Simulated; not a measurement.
All-electron atom: Zn2+ in [Ar] 3d10. Calculated with a radial shooting solver on a logarithmic mesh with Libxc functionals: Dirac Kohn-Sham, PBEsol, spin-unpolarised, spherical densities, point nucleus.

Normalised radial functions P(r) = r R(r) (large component), r in bohr:

r,2p3/2,3d5/2
0.004413,0.0147,0.0000
0.004976,0.0185,0.0000
0.00561,0.0233,0.0001
0.006326,0.0293,0.0001
0.007132,0.0367,0.0001
0.008042,0.0460,0.0001
0.00914,0.0583,0.0002
0.01031,0.0728,0.0003
0.01162,0.0906,0.0004
0.0131,0.1125,0.0006
0.01477,0.1394,0.0009
0.01665,0.1721,0.0012
0.01878,0.2118,0.0017
0.02117,0.2596,0.0024
0.02387,0.3168,0.0033
0.02713,0.3898,0.0047
0.03059,0.4706,0.0065
0.03449,0.5648,0.0090
0.03889,0.6733,0.0124
0.04384,0.7963,0.0169
0.04943,0.9339,0.0231
0.05574,1.0849,0.0312
0.06284,1.2469,0.0420
0.07085,1.4162,0.0560
0.08053,1.5988,0.0755
0.0908,1.7643,0.0991
0.1024,1.9153,0.1289
0.1154,2.0415,0.1658
0.1301,2.1323,0.2108
0.1467,2.1776,0.2648
0.1654,2.1688,0.3281
0.1865,2.1010,0.4008
0.2103,1.9737,0.4818
0.239,1.7783,0.5756
0.2695,1.5507,0.6675
0.3039,1.2965,0.7592
0.3426,1.0348,0.8461
0.3863,0.7846,0.9231
0.4356,0.5620,0.9847
0.4911,0.3780,1.0260
0.5537,0.2370,1.0436
0.6243,0.1376,1.0363
0.7096,0.0701,1.0021
0.8,0.0337,0.9481
0.902,0.0146,0.8771
1.017,0.0056,0.7936
1.147,0.0019,0.7022
1.293,0.0006,0.6071
1.458,0.0001,0.5120
1.644,0.0000,0.4201
1.853,0.0000,0.3343
2.106,0.0000,0.2521
2.375,0.0000,0.1858
2.677,0.0000,0.1308
3.019,0.0000,0.0874
3.404,0.0000,0.0550

2p3/2: eigenvalue -1015.7 eV, 0 radial nodes, <r> = 0.199 bohr, 90 % of the charge inside 0.326 bohr. 3d5/2: eigenvalue -30.688 eV, 0 radial nodes, <r> = 0.882 bohr, 90 % of the charge inside 1.54 bohr.

The calculation behind this took 0.16 s on one thread (processor not recorded).
